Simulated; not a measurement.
# Ligand exchange: AuF + C3H9BO → AuOH + C3H8BF

Species: AuF, singlet; C3H9BO `CCB(C)O`, singlet; AuOH `[OH][Au]`, singlet; C3H8BF `CCB(C)F`, singlet. The partners trade F for OH: Au–F and B–OH bonds give way to Au–OH and B–F.

Shapes, held fixed at every level: PBE0-D4/def2-TZVP. Flexible molecules stand in one conformer, not always the lowest. Programs: an electronic-structure code. The zero-point and thermal change to 298 K, harmonic and unscaled (PBE0-D4/def2-TZVP), is -4.0 kJ/mol.

```tsv
level	kind	ΔH(298 K) (kJ/mol)	less CCSD(T)/def2-TZVPP
HF/def2-SVP	Hartree–Fock	+5.2	+31.2
PBE-D4/def2-TZVPP	GGA	-24.6	+1.4
B3LYP-D4/def2-TZVPP	global hybrid	-21.0	+5.0
BHLYP-D4/def2-TZVPP	global hybrid	-13.6	+12.4
wB97X-V/def2-TZVPP	range-separated hybrid	-11.7	+14.3
B2PLYP/def2-TZVPP	double hybrid	-27.1	-1.1
CCSD/def2-SVP	coupled cluster or CI	-18.7	+7.3
CCSD(T)/def2-TZVPP	coupled cluster or CI	-26.0	0.0
```

The highest level, CCSD(T)/def2-TZVPP, gives ΔH(298 K) = -26.0 kJ/mol; the levels span -27.1 to +5.2. They disagree on the sign: 1 of 8 are positive. The column of differences is taken from that level and isn't an error. No measured value is set beside it here. T1 is large for AuF, AuOH, so single-reference values are less sure there. For atoms past krypton def2 sets carry core potentials with scalar relativity. Correlated rows may include outer-core shells of Au, which these sets cover unevenly.

Cost: 32 timed runs behind this (inputs of 2 to 14 atoms) took 0.7 s to 4.1 min of wall time each (median 3.1 s), on 2 to 4 threads of Arm Neoverse V2 or Intel Xeon at 2.6 GHz (where recorded). Among them: PBE-D4/def2-TZVPP single point (4 runs), 1 to 2.7 s each; PBE0-D4/def2-TZVP vibrational analysis (4 runs), 6.5 s to 3.1 min each. Each time covers all that its run computed. Some hosts were shared with other jobs. The program was a development build.
